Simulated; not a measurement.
Values are calculated unless marked as measured or tabulated.
Rn42+, configuration [Kr] 4d8. Code: a radial shooting solver on a logarithmic mesh with Libxc functionals. Model: scalar-relativistic Kohn-Sham, PBE, spin-polarised, spherical densities, finite nucleus; open shells are filled with parallel spins first (spin-orbit coupling, left out, can overturn this in heavy ions); Fermi nuclear charge, rms radius 5.6915 fm. Some entries of the table are withheld. Estimate them.

| orbital | occ. | eigenvalue (hartree) | <r^2> (bohr^2) | r(max) (bohr) |
|---|---|---|---|---|
| 1s up | 1 | -3690.781 | 0.0003153 | 0.009128 |
| 1s down | 1 | -3690.779 | 0.0003153 | 0.009128 |
| 2s up | 1 | -728.8431 | 0.004753 | 0.05343 |
| 2s down | 1 | -728.7486 | 0.004753 | 0.05343 |
| 2p up | 3 | -628.7877 | 0.004119 | 0.04491 |
| 2p down | 3 | -628.7083 | 0.004118 | 0.04490 |
| 3s up | 1 | -229.9881 | 0.03004 | 0.1504 |
| 3s down | 1 | -229.9428 | 0.03003 | 0.1504 |
| 3p up | 3 | -201.5761 | 0.03133 | 0.1513 |
| 3p down | 3 | -201.5257 | 0.03132 | 0.1513 |
| 3d up | 5 | -174.7356 | 0.02584 | 0.1233 |
| 3d down | 5 | -174.6577 | 0.02584 | 0.1234 |
| 4s up | 1 | -99.82693 | 0.1245 | 0.3246 |
| 4s down | 1 | -99.61715 | 0.1246 | 0.3245 |
| 4p up | 3 | -89.62263 | 0.1368 | 0.3392 |
| 4p down | 3 | -89.41738 | 0.1369 | 0.3392 |
| 4d up | 5 | -79.07929 | 0.1385 | (1) |
| 4d down | 3 | -78.87312 | 0.1387 | (2) |
| 4f up | 0 | -68.90155 | 0.1185 | 0.2790 |
| 4f down | 0 | -68.72725 | 0.1184 | 0.2786 |
| 5s up | 0 | -55.06256 | (3) | (4) |
| 5s down | 0 | -54.97133 | (5) | (6) |
| 5p up | 0 | -50.61468 | 0.4215 | 0.6282 |
| 5p down | 0 | -50.53071 | 0.4224 | 0.6288 |

Answer. 
(1) 4d up r(max) (bohr): 0.3350
(2) 4d down r(max) (bohr): 0.3350
(3) 5s up <r^2> (bohr^2): 0.3815
(4) 5s up r(max) (bohr): 0.5962
(5) 5s down <r^2> (bohr^2): 0.3823
(6) 5s down r(max) (bohr): 0.5968

Timing: the calculation behind this took 0.27 s of wall time on one thread of Arm Neoverse N1. The host was shared, so the time is rough.
